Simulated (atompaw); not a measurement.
polonium (Po): PAW (atompaw) pseudisation with LDA (PW92), scalar-relativistic reference atom.

atompaw 4.2.0.5 input, output lines left out:

```
Po 84
LDA-PW scalarrelativistic loggrid 2001 logderivrange -15 5 501
6 6 5 4 0 0
6 1 4
0 0 0
c
c
c
c
v
v
c
c
c
v
v
c
c
v
c
2
1.45 1.40 1.35 1.35
n
n
y
1.1
n
custom polynom2 7 10 vanderbiltortho sinc
bessel
1.15
1.45
1.10
1.45
1.35
1.35
```

All-electron outer shells of the reference configuration (LDA (PW92), scalar-relativistic, ld1.x):

```
shell  level (eV)  outermost node (bohr)  outermost maximum (bohr)
   4d     -458.76                   0.18                      0.38
   4f     -173.48                      –                      0.34
   5s     -172.13                   0.43                      0.76
   5p     -106.27                   0.47                      0.83
   5d      -33.34                   0.50                      0.99
   6s      -17.20                   0.96                      1.79
   6p       -5.81                   1.11                      2.30
```

Results:

- Cutoffs needed: over 300 Ry and over 300 Ry (the cutoffs (Ry, on a coarse ladder) from which the occupation-weighted sum of valence levels, in a spherical-Bessel basis at the reference potential, stays within 10 and 1 mRy of its value at 400 Ry)
- Ghost test: no extra level below or beside the all-electron valence levels (s, p, d, f tested) (spherical-Bessel basis up to 400 Ry, 20 bohr box)
- Lowest eigenvalue of the overlap operator: 0.62 (s channel)
- Overlap eigenvalues printed by atompaw (projector basis): 0.269, 0.539, 0.875, 10.5, 378, 508
- Share of each valence orbital outside the PAW sphere: 5s 2 %, 6s 83 %, 5p 5 %, 6p 94 %, 5d 23 %

Generation and tests took about 14 s on one core of a shared server CPU.
